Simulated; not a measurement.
All-electron atom: Ds I in [Rn] 5f14 6d7 7s1 6f2 (a chosen configuration; the ground configuration is not known). All-electron calculation, Dirac Kohn-Sham, PBEsol, spin-unpolarised, spherical densities, finite nucleus; open shells fill j = l - 1/2 first; Fermi nuclear charge, rms radius 6.05 fm (estimated from 0.836 A^(1/3) + 0.57 fm). Program: a radial shooting solver on a logarithmic mesh with Libxc functionals.

Radial electron density D(r) = 4 pi r^2 rho(r):

| r (bohr) | D(r) (e/bohr) |
|---|---|
| 0.002269 | 135.2 |
| 0.002728 | 152.7 |
| 0.003253 | 168.3 |
| 0.003879 | 181.6 |
| 0.004625 | 191.2 |
| 0.00556 | 196.1 |
| 0.00663 | 195.1 |
| 0.007905 | 188.9 |
| 0.009427 | 179.4 |
| 0.01133 | 169.6 |
| 0.01351 | 164.7 |
| 0.01611 | 168.2 |
| 0.01921 | 181.1 |
| 0.02309 | 200.8 |
| 0.02754 | 217.2 |
| 0.03284 | 221.8 |
| 0.03916 | 211.3 |
| 0.04707 | 192.4 |
| 0.05612 | 183.6 |
| 0.06692 | 194.7 |
| 0.0798 | 216.7 |
| 0.09592 | 223.9 |
| 0.1144 | 200.5 |
| 0.1364 | 166.3 |
| 0.1626 | 154.8 |
| 0.1955 | 169.6 |
| 0.2331 | 171.9 |
| 0.278 | 139.0 |
| 0.3315 | 94.19 |
| 0.3984 | 71.20 |
| 0.4751 | 70.76 |
| 0.5665 | 68.25 |
| 0.6756 | 55.35 |
| 0.812 | 39.24 |
| 0.9683 | 27.71 |
| 1.155 | 19.70 |
| 1.377 | 13.60 |
| 1.655 | 8.708 |
| 1.973 | 5.303 |
| 2.353 | 2.931 |
| 2.806 | 1.400 |
| 3.373 | 0.5336 |
| 4.022 | 0.1954 |
| 4.796 | 0.1080 |
| 5.719 | 0.1232 |
| 6.874 | 0.1671 |
| 8.197 | 0.2036 |
| 9.775 | 0.2122 |
| 11.66 | 0.1809 |
| 14.01 | 0.1128 |
| 16.71 | 0.04778 |
| 19.92 | 0.01424 |
| 23.75 | 0.003004 |
| 28.55 | 0.0003804 |

D(r) has 6 maxima, at r = 0.00588, 0.0318, 0.0914, 0.217, 0.498, 9.32 bohr, and minima at 0.0138, 0.0557, 0.158, 0.428, 4.95 bohr, inside which lie 2.23, 10.56, 30.23, 63.50, 108.11 electrons.

Cost: the calculation behind this took 0.33 s on one thread (processor not recorded).
